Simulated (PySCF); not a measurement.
# ²⁹Si chemical shifts

Theory: PBE0/pcSseg-1 with gauge-including orbitals, geometry: GFN2-xTB, in PySCF 2.14.0 with density-fitted response routines (no solvent, rapidly exchanging positions averaged, non-relativistic, single conformer).

Shieldings were converted by a linear fit to measured shifts: ²⁹Si (scatter 8.9 ppm rms, 25.8 ppm with the 6 outliers that the fit left out vs TMS, solution or neat liquid). Occasional misses reach two or three times the rms, and more in compound classes unlike the fitted ones.

(1) Give the ²⁹Si shifts of `C[SiH](C)[SiH2][C@@H](C=O)CF`, `C=C(C)[Si@@H](F)[SiH2]CCN`, `CC[C@H]1C[Si@](F)(O[SiH3])C1`, `COC[C@H](CCl)[Si](Cl)(Cl)Cl`.

(2) Order these by ²⁹Si shift, lowest first.
A. O=C(O)[Si]1(O)SC=CS1
B. CCO[Si](O)(O)[C@H]1CCN1
C. N#CC[C@@H]1CC[Si]1(P)P

Answers

(1) 
| compound | environment | δ (ppm) |
| --- | --- | --- |
| [CH3:1][SiH:2]([CH3:3])[SiH2:4][C@@H:5]([CH:6]=[O:7])[CH2:8][F:9] | Si2: silicon bonded to 2 C, Si, H | -42.5 |
| [CH3:1][SiH:2]([CH3:3])[SiH2:4][C@@H:5]([CH:6]=[O:7])[CH2:8][F:9] | Si4: silicon bonded to C, Si, 2 H | -67.6 |
| [CH2:1]=[C:2]([CH3:3])[Si@@H:4]([F:5])[SiH2:6][CH2:7][CH2:8][NH2:9] | Si4: silicon bonded to C, F, Si, H | 10.9 |
| [CH2:1]=[C:2]([CH3:3])[Si@@H:4]([F:5])[SiH2:6][CH2:7][CH2:8][NH2:9] | Si6: silicon bonded to C, Si, 2 H | -78.8 |
| [CH3:1][CH2:2][C@H:3]1[CH2:4][Si@:5]([F:6])([O:7][SiH3:8])[CH2:9]1 | Si5: silicon bonded to 2 C, F, O, in a 4-membered ring | -21.2 |
| [CH3:1][CH2:2][C@H:3]1[CH2:4][Si@:5]([F:6])([O:7][SiH3:8])[CH2:9]1 | Si8: silicon bonded to O, 3 H | -40.0 |
| COC[C@H](CCl)[Si](Cl)(Cl)Cl | silicon bonded to C, 3 Cl | 10.3 |

(2) B (-46.4 ppm, silicon bonded to C, 3 O), A (-1.2 ppm, silicon bonded to C, O, 2 S, in a 5-membered ring), C (16.3 ppm, silicon bonded to 2 C, 2 P, in a 4-membered ring).

Cost: 7 timed runs behind this (PBE0/pcSseg-1 NMR shielding; inputs of 13 to 23 atoms) took 59 s to 2 min of wall time each (median 99 s), on one thread of various Arm Neoverse and Intel Xeon processors. The hosts were shared with other jobs, which can slow a run.
